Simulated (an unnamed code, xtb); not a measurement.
Isomers of C2H4Cl2Si in order of energy

5 gas-phase structures of C2H4Cl2Si, from a drawn sample of its isomers (lower ones may exist). Each was relaxed with GFN2-xTB; where two conformers were screened, the lower at r2SCAN-D4/def2-SVP//GFN2-xTB is listed:

A. `CC=[Si](Cl)Cl`, a singlet
B. `C=C(Cl)[SiH2]Cl`, a singlet
C. `Cl/C=C/[SiH2]Cl`, a singlet
D. `C=C[SiH](Cl)Cl`, a singlet
E. `Cl/C=C\[SiH2]Cl`, a singlet

Q: Which do you expect lowest at r2SCAN-D4/def2-SVP//GFN2-xTB, and how would the others follow?

A: Calculated order at r2SCAN-D4/def2-SVP//GFN2-xTB: D (0.0), A (23.3), E (34.8), C (35.1), B (38.3) kcal/mol. Less than 1 kcal/mol parts E and C, so the order within that pair means little.

Energies above the lowest of each column, in kcal/mol; the last columns are at r2SCAN-D4/def2-SVP geometries and were run for some of them only (a dash: not run or not comparable):

```
structure  GFN2-xTB  HF/STO-3G  r2SCAN-D4/def2-SVP//GFN2-xTB  r2SCAN-D4/def2-SVP  CCSD(T)/def2-SVP + ΔMP2/def2-TZVPP
        D       0.0        0.0                           0.0                 0.0                                 0.0
        A      14.6       43.5                          23.3                22.8                                26.1
        E      19.3       33.5                          34.8                   –                                   –
        C      20.0       33.2                          35.1                   –                                   –
        B      21.2       35.0                          38.3                   –                                   –
```

Every level run on D puts it lowest or level with the lowest. Some further structures that were screened fall inside this span and aren't listed. Flexible structures stand in one conformer each, not always the lowest. Frequencies (r2SCAN-D4/def2-SVP) were run for A, D alone. ΔMP2 is the change of the MP2 energy from the smaller to the larger basis.

Over these structures GFN2-xTB departs from r2SCAN-D4/def2-SVP//GFN2-xTB by 5.5 kcal/mol on average once a common shift is removed. The r2SCAN-D4/def2-SVP//GFN2-xTB energy: about 3.6 s on a shared host (unnamed code, xtb 6.7.1).

Hardware for the timed runs behind this: 2 threads of AMD EPYC (Zen 3). The machines were shared with other jobs. The unnamed code was a development build.
